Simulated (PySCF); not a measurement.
The PySCF input:
```python
from pyscf import gto, scf

mol = gto.M(
    atom='''
Si   -0.039447   -0.025244    0.089533
H     0.016930    1.130730   -0.828407
H     0.059002   -1.093917   -0.870156
''',
    basis='def2-tzvp',
    charge=0,
    spin=0,
    verbose=3,
)

mf = scf.RHF(mol)
mf.kernel()
g = mf.nuc_grad_method()
grad = g.kernel()
```

### Question
Predict the HOMO energy from HF/def2-TZVP, gradient in PySCF.

### Answer
-8.88 eV

### Question
What is the computed number of basis functions (HF/def2-TZVP, gradient)?

### Answer
49

### Question
Give the HOMO-LUMO gap at the level HF/def2-TZVP, gradient.

### Answer
9.07 eV

### Question
What is the computed Mulliken (on the basis functions themselves) charges in atom order (HF/def2-TZVP, gradient)?

### Answer
Si1 0.10, H2 -0.05, H3 -0.05

### Question
What is the computed total energy (HF/def2-TZVP, gradient)?

### Answer
-290.0233 Eh
